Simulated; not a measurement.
Species: the lawrencium ion Lr2+. Configuration: [Rn] 5f13 6d1 7s1 (not the ground configuration).

Method: scalar-relativistic Kohn-Sham, PBE, spin-polarised, spherical densities, point nucleus; open shells are filled with parallel spins first (spin-orbit coupling, left out, can overturn this in heavy ions); computed with a radial shooting solver on a logarithmic mesh with Libxc functionals.

Energy parts (eV):
| part | energy |
|---|---|
| total | -1021733.79 |
| kinetic | 1280312.98 |
| electron-nucleus | -2657282.02 |
| Hartree | 371071.04 |
| exchange-correlation | -15835.79 |

Orbitals (lengths in bohr, moments of r in powers of bohr):
| orbital | occ. | eigenvalue (eV) | <r> |
|---|---|---|---|
| 1s up | 1 | -154373.9 | 0.01138 |
| 1s down | 1 | -154373.9 | 0.01138 |
| 2s up | 1 | -30223.10 | 0.04776 |
| 2s down | 1 | -30223.07 | 0.04776 |
| 2p up | 3 | -23849.82 | 0.04634 |
| 2p down | 3 | -23849.79 | 0.04634 |
| 3s up | 1 | -7910.839 | 0.1238 |
| 3s down | 1 | -7910.662 | 0.1238 |
| 3p up | 3 | -6188.376 | 0.1312 |
| 3p down | 3 | -6188.184 | 0.1312 |
| 3d up | 5 | -4970.192 | 0.1202 |
| 3d down | 5 | -4970.030 | 0.1202 |
| 4s up | 1 | -2159.435 | 0.2653 |
| 4s down | 1 | -2159.305 | 0.2653 |
| 4p up | 3 | -1600.791 | 0.2917 |
| 4p down | 3 | -1600.681 | 0.2917 |
| 4d up | 5 | -1136.455 | 0.3012 |
| 4d down | 5 | -1136.330 | 0.3012 |
| 4f up | 7 | -676.1258 | 0.2897 |
| 4f down | 7 | -675.9414 | 0.2897 |
| 5s up | 1 | -523.2226 | 0.5342 |
| 5s down | 1 | -522.6971 | 0.5341 |
| 5p up | 3 | -342.7293 | 0.6100 |
| 5p down | 3 | -342.0851 | 0.6098 |
| 5d up | 5 | -181.2009 | 0.7004 |
| 5d down | 5 | -180.4796 | 0.7002 |
| 5f up | 7 | -33.9108 | 0.9614 |
| 5f down | 6 | -33.0863 | 0.9582 |
| 6s up | 1 | -92.4200 | 1.159 |
| 6s down | 1 | -91.6009 | 1.157 |
| 6p up | 3 | -49.9186 | 1.471 |
| 6p down | 3 | -48.9091 | 1.463 |
| 6d up | 1 | -17.7327 | 2.293 |
| 6d down | 0 | -16.2628 | 2.269 |
| 7s up | 1 | -19.9289 | 2.878 |
| 7s down | 0 | -18.2836 | 2.870 |

The highest occupied level is 6d up at -17.733 eV. The configuration is held as typed, so some empty levels lie below it. The density falls to 0.001 e/bohr^3 at r = 4.11 bohr.

Run time: the run behind this took 0.5 s on one thread (processor not recorded).
